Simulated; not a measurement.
Reactions of `FC[SiH2][ZnH]`.

Isolated molecules relaxed with PBE0-D4/def2-TZVP; ΔE leaves out vibrations. CCSD(T)/CBS adds triple-zeta CCSD(T) − MP2 to the extrapolated MP2 energy (def2 sets, frozen cores). This one scheme is used for every species, atoms too. No spin–orbit coupling; open shells (•) take unrestricted orbitals. Spin–orbit coupling would lower the free atoms: a little for C, F, Si. def2 core potentials past Kr. For Sn outer-core shells are correlated without core-valence functions, so the limit isn't a true one: a few kJ/mol of doubt a bond, and 10 to 20 or more in all where bonds break to atoms. Scalar relativity is left out up to krypton. Each species was taken in one conformer, which may not be the lowest.

Order these by ΔE at CCSD(T)/CBS, lowest first. (Estimate.)
A. `FC[SiH2][ZnH]` + `[F][SnH3]` → `FC[SiH2][SnH3]` + `[F][ZnH]`
B. `FC[SiH2][ZnH]` → C• + F• + 5 H• + Si• + Zn (atom)
C. `FC[SiH2][ZnH]` + NH₃ → `N[SiH2]CF` + `[ZnH2]`
D. `FC[SiH2][ZnH]` + `COBS` → `CO[BH][ZnH]` + `FC[SiH2]S`
E. `FC[SiH2][ZnH]` + `C[SiH2]O` → `C[SiH2][O][ZnH]` + `FC[SiH3]`
F. `FC[SiH2][ZnH]` + `O[SiH2][SiH3]` → `O[SiH2][SiH2][ZnH]` + `FC[SiH3]`
G. `FC[SiH2][ZnH]` + H–F → `[F][ZnH]` + `FC[SiH3]`

G (-66.1 kJ/mol), E (-58.1 kJ/mol), A (-44.8 kJ/mol), C (-22.0 kJ/mol), F (-8.4 kJ/mol), D (+63.6 kJ/mol), B (+2612.6 kJ/mol).

Largest T1 diagnostic: 0.018, for `[F][ZnH]`.

Wall-clock times of runs on species here (2 to 11 atoms): PBE0-D4/def2-TZVP relaxation (16 runs), 0.76 to 55 s each on 2 to 4 threads, plus one NVIDIA H100 GPU for one of the runs; PBE0-D4/def2-TZVP vibrational analysis (15 runs), 1.2 s to 3 min each on 2 to 4 threads, plus one NVIDIA H100 GPU for one of the runs. They ran on various AMD EPYC and Arm Neoverse processors (where recorded). Some hosts and some GPUs were shared, and the program was a development build.
